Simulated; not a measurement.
Basis sets compared for AlEt2(SiH3) (C₄H₁₃AlSi). Total charge 0; singlet. Geometry PBE-D4/def2-SVP. The program on 2 threads of AMD EPYC 7R13 on a shared host and a share (18 GiB) of an NVIDIA H100 80GB HBM3; times are rough, and most runs start from earlier orbitals.

Cartesian coordinates in Å:
```
Al -0.0153 0.0651 0.1569
C -1.5161 1.3559 0.2517
C -2.1143 1.8189 -1.0862
H -1.1778 2.2289 0.8580
H -2.3023 0.8808 0.8868
H -2.9684 2.5179 -0.9549
H -1.3634 2.3420 -1.7154
H -2.4869 0.9640 -1.6896
C 0.9737 -0.4590 1.7920
C 1.9331 -1.6547 1.6860
H 0.2264 -0.6196 2.6046
H 1.5285 0.4546 2.1187
H 2.4734 -1.8537 2.6366
H 1.3987 -2.5911 1.4171
H 2.7034 -1.4987 0.9009
Si 0.5880 -0.8413 -2.0667
H -0.5857 -1.5517 -2.7055
H 1.7362 -1.8224 -2.0637
H 0.9688 0.2641 -3.0273
```

Binding counts from free atoms (Al doublet, C triplet, H doublet, Si triplet) in the same basis, without a counterpoise term.

```csv
level,functions,energy (Eh),HOMO (eV),LUMO (eV),binding per atom (eV),wall time
HF/STO-3G,51,-681.8452,-7.03,8.25,3.81,13 s
HF/6-31G,88,-689.7280,-9.45,1.39,2.66,10 s
PBE-D4/def2-SVP,157,-691.3625,-5.87,-2.12,3.74,11 s
PBE-D4/def2-TZVP (with forces),276,-691.7229,-5.90,-2.19,3.71,16 s
PBE0-D4/def2-SVP,157,-691.4560,-7.00,-1.40,3.71,15 s
PBE0-D4/def2-TZVP,276,-691.8079,-6.98,-1.43,3.69,16 s
ωB97X-V/def2-TZVP,276,-692.1064,-9.23,0.45,3.69,14 s
```

Question: Estimate the rows for PBE-D4/def2-TZVPD, PBE0-D4/def2-TZVPD, ωB97X-V/def2-TZVPD.

Answer: 
```json
{"level": "PBE-D4/def2-TZVPD", "functions": "351", "energy (Eh)": "-691.7240", "HOMO (eV)": "-5.91", "LUMO (eV)": "-2.20", "binding per atom (eV)": "3.72", "wall time": "13 s"}
{"level": "PBE0-D4/def2-TZVPD", "functions": "351", "energy (Eh)": "-691.8088", "HOMO (eV)": "-6.98", "LUMO (eV)": "-1.44", "binding per atom (eV)": "3.69", "wall time": "15 s"}
{"level": "ωB97X-V/def2-TZVPD", "functions": "351", "energy (Eh)": "-692.1073", "HOMO (eV)": "-9.22", "LUMO (eV)": "0.43", "binding per atom (eV)": "3.69", "wall time": "14 s"}
```
